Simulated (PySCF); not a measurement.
**Highest orbital energy against ionisation energy along the 6p block**

Calculated with PySCF 2.14, no spin-orbit coupling. Each cell gives −ε(HOMO) / ΔSCF in eV; NIST values include spin-orbit coupling, (s) semi-empirical, (t) theoretical.

```
                                   species              UHF              LDA              PBE             PBE0           r2SCAN  NIST (lowest levels)
Tl²⁺ (aug-cc-pwCVDZ-PP with ECP60MDF, ECP)  28.416 / 28.169  26.143 / 30.760  25.745 / 30.310  26.637 / 29.967  26.019 / 30.135                29.852
Pb²⁺ (aug-cc-pwCVDZ-PP with ECP60MDF, ECP)  30.096 / 29.763  27.822 / 32.600  27.380 / 32.099  28.324 / 31.753  27.573 / 31.848                31.937
Bi²⁺ (aug-cc-pwCVDZ-PP with ECP60MDF, ECP)  23.291 / 23.017  19.689 / 23.859  19.572 / 23.620  20.678 / 23.644  19.909 / 23.707                25.571
Po²⁺ (aug-cc-pwCVDZ-PP with ECP60MDF, ECP)  25.920 / 25.566  21.907 / 26.328  21.797 / 26.092  23.018 / 26.155  22.199 / 26.237        27.3 ± 0.7 (s)
At²⁺ (aug-cc-pwCVDZ-PP with ECP60MDF, ECP)  28.620 / 28.194  24.150 / 28.814  24.053 / 28.594  25.399 / 28.707  24.546 / 28.837      26.58 ± 0.05 (s)
Rn²⁺ (aug-cc-pwCVDZ-PP with ECP60MDF, ECP)  27.999 / 27.440  24.309 / 28.977  24.078 / 28.605  25.331 / 28.605  24.343 / 28.523          29.4 ± 1 (s)
```

How far is −ε(HOMO) from ΔSCF on average for each method, and why?

UHF 0.37 eV; LDA -4.55 eV; PBE -4.45 eV; PBE0 -3.24 eV; r2SCAN -4.12 eV. Hartree-Fock orbital energies lack relaxation and so exceed the ΔSCF value; semilocal functionals have convex E(N) from self-interaction, so their HOMO lies far too high; exact exchange moves hybrids part of the way back.
